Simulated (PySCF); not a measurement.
**Basis and Hamiltonian dependence of the excitation energy of Rn**

Rn [Rn] (1S) → Rn [Xe] 4f14 5d10 6s1 6p6 7s1 (3S). Calculated with PySCF 2.14 from differences of total energies of unrestricted determinants, without spin-orbit coupling. Values in eV.

| basis | Hamiltonian | functions | UHF | LDA | PBE0 | MP2 (valence) | CCSD(T) (valence) |
| --- | --- | --- | --- | --- | --- | --- | --- |
| aug-cc-pwCVDZ-PP with ECP60MDF | ECP | 48 | 24.797 | 22.656 | 23.264 | 23.231 | 19.312 |
| def2-TZVPPD with the def2 core potential (60 electrons) | ECP | 59 | 24.822 | 22.676 | 23.295 | 22.579 | -77.822 |
| aug-cc-pVTZ-PP with one added diffuse shell each of d, f type with ECP60MDF | ECP | 67 | 24.653 | 22.576 | 23.180 | 23.335 | 18.038 |
| aug-cc-pVTZ-DK3 | spin-free X2C | 84 | 24.772 | 22.594 | 23.226 | 23.284 | n/a |
| def2-QZVPPD with the def2 core potential (60 electrons) | ECP | 91 | 24.520 | 22.519 | 23.105 | n/a | n/a |
| aug-cc-pVQZ-PP with ECP60MDF | ECP | 92 | 24.486 | 22.500 | 23.082 | 22.377 | -242.69 |
| aug-cc-pwCVTZ-PP with ECP60MDF | ECP | 96 | 24.642 | 22.583 | 23.183 | 23.326 | 18.301 |
| aug-cc-pVQZ-DK3 | spin-free X2C | 118 | 24.465 | n/a | n/a | 22.528 | -223.69 |
| aug-cc-pwCVTZ-DK3 | spin-free X2C | 125 | 24.734 | 22.594 | 23.220 | 23.298 | n/a |
| aug-cc-pwCVTZ-DK3 with one added diffuse shell each of s, d, f type | spin-free X2C | 138 | 24.408 | 22.422 | 23.011 | 23.126 | n/a |
| aug-cc-pV5Z-PP with ECP60MDF | ECP | 139 | 24.454 | 22.488 | 23.067 | -0.701 | n/a |

Frozen in the all-electron rows: valence: [Xe] 4f14 5d10; with a core potential, the same shells as far as they lie outside it.

The upper state lies above the first ionisation limit, where it may autoionise and the basis confines it. A Rydberg-like electron needs more diffuse functions than a valence basis has.
